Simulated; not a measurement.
Reactions of C₂H₄BClO, SMILES `C=C(O)BCl`.

Gas-phase electronic energies from the program, PBE0-D4/def2-TZVP geometries. CCSD(T)/CBS adds triple-zeta CCSD(T) − MP2 to the extrapolated MP2 energy (def2 sets, frozen cores). This one scheme is used for every species, atoms too. Functionals use def2-TZVPP. Open shells (•) are unrestricted, without spin–orbit coupling. Spin–orbit coupling would lower the free atoms: a little for B, C, Cl, O. For Br outer-core shells are correlated without core-valence functions, so the limit isn't a true one: a few kJ/mol of doubt a bond, and 10 to 20 or more in all where bonds break to atoms. Scalar relativity is left out up to krypton. One conformer a species, not always the lowest. Close contacts that the SMILES don't draw, and that count in the energies: B···O 1.69 Å in `OCBBCl`.

| reaction | HF/CBS(def2) (kcal/mol) | B2PLYP (kcal/mol) | CCSD(T)/CBS(def2) (kcal/mol) |
| --- | --- | --- | --- |
| `C=C(O)BCl` + HBr → `C=C(O)Br` + `BCl` | 20.2 | 19.9 | 20.4 |
| `C=C(O)BCl` → `O=CCBCl` | -8.6 | -6.0 | -4.9 |
| `C=C(O)BCl` → `ClBC1CO1` | 21.6 | 20.3 | 19.8 |
| `C=C(O)BCl` → `OB1CC1Cl` | 10.7 | 8.0 | 7.3 |
| `C=C(O)BCl` + H–F → `C=C(F)BCl` + H₂O | 0.3 | 2.2 | 3.2 |
| `C=C(O)BCl` → B• + 2 C• + Cl• + 4 H• + O• | 629.8 | 852.5 | 857.2 |
| `C=C(O)BCl` + H–F → `C=C(O)F` + `BCl` | 12.9 | 17.9 | 21.2 |
| `C=C(O)BCl` + H₂ → `C=CBCl` + H₂O | -24.5 | -19.7 | -20.9 |
| `C=C(O)BCl` + H₂ → `BC(=C)O` + HCl | 13.4 | 17.8 | 18.1 |
| `C=C(O)BCl` + `OC[BH][AlH2]` → `OCBBCl` + `C=[C](O)[AlH2]` | 8.8 | 1.3 | 0.8 |

Largest T1 diagnostic: 0.014, for `O=CCBCl`.

Wall times of runs on species here (2 to 10 atoms): PBE0-D4/def2-TZVPP single point (18 runs), 0.05 to 15 s each on 2 to 4 threads; PBE0-D4/def2-TZVP vibrational analysis (17 runs), 0.15 s to 6.5 min each on 2 threads. They ran on various AMD EPYC, Arm Neoverse and Intel Xeon processors (where recorded). Some hosts were shared, and the program was a development build.
